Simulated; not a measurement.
Reactions of GeH₅N, SMILES `[NH2][GeH3]`.

Isolated molecules relaxed with PBE0-D4/def2-TZVP; ΔE leaves out vibrations. CCSD(T)/CBS adds triple-zeta CCSD(T) − MP2 to the extrapolated MP2 energy (def2 sets, frozen cores). This one scheme is used for every species. Functionals use def2-TZVPP. def2 core potentials past Kr. For Ge, Te outer-core shells are correlated without core-valence functions, which leaves a few kJ/mol of doubt a bond. Scalar relativity is left out up to krypton. Each species was taken in one conformer, which may not be the lowest.

| reaction | CCSD(T)/CBS(def2) (kcal/mol) |
| --- | --- |
| `[NH2][GeH3]` + `OC[TeH]` → `OC[Te][GeH3]` + NH₃ | -16.9 |
| `[NH2][GeH3]` + `O[SiH2]F` → `F[SiH2][O][GeH3]` + NH₃ | -10.1 |
| `[NH2][GeH3]` + `OC(O)=S` → `OC(=S)[O][GeH3]` + NH₃ | ? |
| `[NH2][GeH3]` + `OB(O)O` → `OB(O)[O][GeH3]` + NH₃ | -7.9 |
| `[NH2][GeH3]` + `[CH3][AlH][SH]` → `[CH3][AlH][S][GeH3]` + NH₃ | -13.1 |
| `[NH2][GeH3]` + `CNBF` → `C[N]([GeH3])BF` + NH₃ | ? |

Question: Fill in the missing values. (Best estimate.)

Answer: The calculation gave: `[NH2][GeH3]` + `OC(O)=S` → `OC(=S)[O][GeH3]` + NH₃: -9.1 kcal/mol; `[NH2][GeH3]` + `CNBF` → `C[N]([GeH3])BF` + NH₃: -1.9 kcal/mol.

Largest T1 diagnostic: 0.016, for `OC(O)=S`.

Wall-clock times of runs on species here (4 to 12 atoms): PBE0-D4/def2-TZVPP single point (14 runs), 0.46 to 4 s each; PBE0-D4/def2-TZVP vibrational analysis (11 runs), 7.5 s to 2.8 min each. They ran on 2 to 4 threads of various AMD EPYC, Arm Neoverse and Intel Xeon processors (where recorded). Some hosts were shared with other jobs. The program was a development build.
